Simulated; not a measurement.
Ideal-gas functions of CH4ClFSi (`FC([SiH3])Cl`) at 298.15 K and 1 bar, from a frequency run at PBE0-D4/def2-TZVP.

Molar mass 98.58 g/mol, point group C1 (symmetry number 1), electronic degeneracy 1, moments of inertia 83.974, 162.697, 230.111 u Å². Harmonic wavenumbers (cm⁻¹, unscaled): 144, 175, 271, 381, 530, 621, 735, 804, 908, 934, 939, 1079, 1208, 1329, 2236, 2254, 2268, 3094.

Use S(trans) = R[1.5 ln M + 2.5 ln T − 1.1517]; rotational temperatures θ = 24.2544 K / I; S(rot) = R[ln(√π/σ · √(T³/θAθBθC)) + 1.5]; for each mode x = 1.438777 ν̃/T, S = R[x/(eˣ − 1) − ln(1 − e⁻ˣ)] and H = RT x/(eˣ − 1); 1 cm⁻¹ = 0.0119627 kJ/mol; R = 8.31446 J/(mol·K).

By hand: the entropy, in J/(mol·K).

Translation 166.1. Rotation: θ = 0.2888, 0.1491, 0.1054 K, giving 110.7. Vibration, mode by mode: 11.51, 9.96, 6.65, 4.33, 2.46, 1.74, 1.12, 0.85, 0.57, 0.51, 0.50, 0.28, 0.17, 0.10, 0.00, 0.00, 0.00, 0.00, in all 40.8. Electronic 0.0. Sum 317.6 J/(mol·K).

By hand: H − E and G − E in kJ/mol, counted from the electronic energy.

Zero-point energy ½ × 19910 × 0.0119627 = 119.1; thermal vibration 7.3; translation, rotation and pV give 4 RT = 9.9. H − E = 136.3 kJ/mol, and G − E = 136.3 − 298.15 × 317.6/1000 = 41.6 kJ/mol.

Vibration gives 13 % of the entropy, 11.5 J/(mol·K) of it from the mode under 150 cm⁻¹: soft modes count most, and the harmonic formula is weakest for them. The sum counts one conformer and one mirror image; others add a mixing term.

Wall times of runs on this molecule (8 atoms): PBE0-D4/def2-TZVP relaxation, 21 s; PBE0-D4/def2-TZVP vibrational analysis, 90 s. They ran on 2 threads of AMD EPYC 7B13. The hosts were shared with other jobs. The program was a development build.
